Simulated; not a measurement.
Isolated molecules relaxed with PBE0-D4/def2-TZVP; ΔE leaves out vibrations. CCSD(T)/CBS is the MP2 limit (def2-TZVPP, def2-QZVPP) plus CCSD(T) − MP2 in def2-TZVPP, frozen cores. For Ti outer-core shells are correlated without core-valence functions, which leaves a few kJ/mol of doubt a bond. Scalar relativity is left out up to krypton. One conformer a species, not always the lowest.

Reaction (redistribution): `C[N](C)[Ti]([F])([N](C)C)[N](C)C` + `CC1=CC(C(F)(F)F)=[O+][Ti-]([OH])([OH])([OH])[O]1` → `C[N](C)[Ti]([OH])([N](C)C)[N](C)C` + `CC1=CC(C(F)(F)F)=[O+][Ti-]([OH])([OH])([F])[O]1`

`C[N](C)[Ti]([F])([N](C)C)[N](C)C`:

Z-matrix (Å, degrees):
```
Ti
F 1 1.808
N 1 1.883 2 112.0
N 1 1.883 2 112.0 3 -120.0
C 1 2.821 2 91.9 3 -100.6
C 1 3.029 2 124.7 3 -19.0
N 1 1.883 2 112.0 3 120.0
C 1 2.821 2 91.9 3 139.4
C 1 2.821 2 91.9 3 19.4
C 1 3.029 2 124.7 3 -138.9
C 1 3.030 2 124.7 3 101.0
H 5 1.095 1 73.9 2 42.5
H 5 1.099 1 124.4 2 -57.7
H 5 1.100 1 125.3 2 142.7
H 6 1.100 1 122.3 2 -16.8
H 6 1.091 1 82.5 2 -123.8
H 6 1.100 1 123.3 2 129.5
H 8 1.095 1 73.9 2 42.6
H 8 1.099 1 124.4 2 -57.6
H 8 1.100 1 125.3 2 142.8
H 9 1.095 1 73.9 2 42.6
H 9 1.099 1 124.4 2 -57.7
H 9 1.100 1 125.3 2 142.8
H 10 1.100 1 123.3 2 129.4
H 10 1.091 1 82.5 2 -123.9
H 10 1.100 1 122.4 2 -16.9
H 11 1.100 1 123.4 2 129.5
H 11 1.100 1 122.3 2 -16.8
H 11 1.091 1 82.5 2 -123.8
```

`CC1=CC(C(F)(F)F)=[O+][Ti-]([OH])([OH])([OH])[O]1`:

```xyz
21

C     2.179   -1.302    1.719
C     1.102   -0.644    0.924
C     0.214    0.266    1.529
C    -0.769    0.860    0.775
C    -1.734    1.851    1.434
F    -1.645    3.042    0.842
F    -1.488    2.020    2.733
F    -2.990    1.422    1.308
O    -1.000    0.695   -0.457
Ti   -0.110   -0.461   -1.899
O    -0.515   -2.207   -2.128
O    -1.378    0.293   -2.942
O     1.373    0.057   -2.794
O     1.033   -0.939   -0.293
H     2.167   -0.999    2.765
H     2.060   -2.385    1.646
H     3.146   -1.056    1.274
H     0.304    0.496    2.579
H    -1.207   -2.473   -2.738
H    -2.042    0.924   -2.657
H     1.299    0.540   -3.620
```

`C[N](C)[Ti]([OH])([N](C)C)[N](C)C`:

```xyz
30

C     0.636    0.006    2.887
N     0.939    0.104    1.481
C     2.206    0.731    1.224
Ti   -0.311   -0.598    0.242
O    -1.092   -2.131    0.865
N    -1.606    0.742   -0.079
C    -2.862    0.351   -0.670
C    -1.558    2.140    0.255
N     0.610   -0.827   -1.393
C     1.627   -1.849   -1.398
C     0.461   -0.176   -2.665
H     0.570    1.000    3.356
H     1.405   -0.563    3.430
H    -0.321   -0.500    3.045
H     2.405    0.766    0.151
H     2.230    1.764    1.606
H     3.033    0.191    1.710
H    -1.108   -3.063    0.658
H    -3.044    0.881   -1.618
H    -3.710    0.567   -0.004
H    -2.875   -0.722   -0.882
H    -0.602    2.388    0.717
H    -2.360    2.416    0.956
H    -1.680    2.771   -0.639
H     1.722   -2.311   -0.409
H     2.614   -1.438   -1.660
H     1.402   -2.650   -2.118
H    -0.319    0.584   -2.612
H     0.194   -0.890   -3.459
H     1.396    0.316   -2.977
```

`CC1=CC(C(F)(F)F)=[O+][Ti-]([OH])([OH])([F])[O]1`:

Z-matrix (Å, degrees):
```
Ti
O 1 2.016
O 1 1.796 2 124.5
F 1 1.765 2 119.7 3 -159.7
C 1 3.038 2 17.5 3 -80.2
O 1 1.784 2 84.4 3 98.5
O 1 2.069 2 79.7 3 -78.7
H 1 2.429 2 124.4 3 -24.3
C 5 1.532 1 141.2 2 -0.9
C 5 1.371 1 98.9 2 179.6
H 6 0.958 1 131.5 2 2.9
C 7 1.254 1 136.6 2 -2.5
F 9 1.333 5 112.4 1 -179.4
F 9 1.332 5 110.2 1 -59.0
F 9 1.332 5 110.1 1 60.1
H 10 1.078 5 120.0 1 179.3
C 12 1.493 7 117.2 1 -177.7
H 17 1.088 12 112.4 7 179.5
H 17 1.092 12 108.9 7 57.7
H 17 1.093 12 109.1 7 -58.8
```

```csv
species,HF/def2-SVP energy (Eh)
`C[N](C)[Ti]([F])([N](C)C)[N](C)C`,-1348.49545
`CC1=CC(C(F)(F)F)=[O+][Ti-]([OH])([OH])([OH])[O]1`,-1713.87476
`C[N](C)[Ti]([OH])([N](C)C)[N](C)C`,-1324.49819
`CC1=CC(C(F)(F)F)=[O+][Ti-]([OH])([OH])([F])[O]1`,-1737.86597
```

(1) Work out ΔE.

Largest T1 diagnostic among the species: 0.022, so the coupled-cluster value is less sure than usual.

## Answers

(1) ΔE = (-1324.49819) + (-1737.86597) − (-1348.49545) − (-1713.87476) = 0.00605 Eh = +3.8 kcal/mol. CCSD(T)/CBS gives +3.7 kcal/mol.

Leaving LDA and LC-ωPBE aside and taking each functional with its dispersion term where it has one, the values, not all of them listed here, spread over 0.8 kcal/mol, from revPBE-D4 to B2PLYP.

Wall-clock times of runs on species here (20 to 30 atoms): revPBE-D4/def2-TZVPP single point (4 runs), 2.5 to 4.4 s each; PBE0-D4/def2-TZVPP single point (4 runs), 2.5 to 4.3 s each; LC-wPBE/def2-TZVPP single point (4 runs), 3.1 to 5.5 s each; CCSD(T)/def2-SVP single point (4 runs), 6.5 to 8.5 s each; PBE0-D4/def2-TZVP relaxation (4 runs), 16 to 28 s each; CCSD(T)/def2-TZVPP single point (4 runs), 1.7 to 3.2 min each. They ran on one NVIDIA H100 GPU, with 11 threads of AMD EPYC 7R13. The hosts were shared, and the program was a development build.
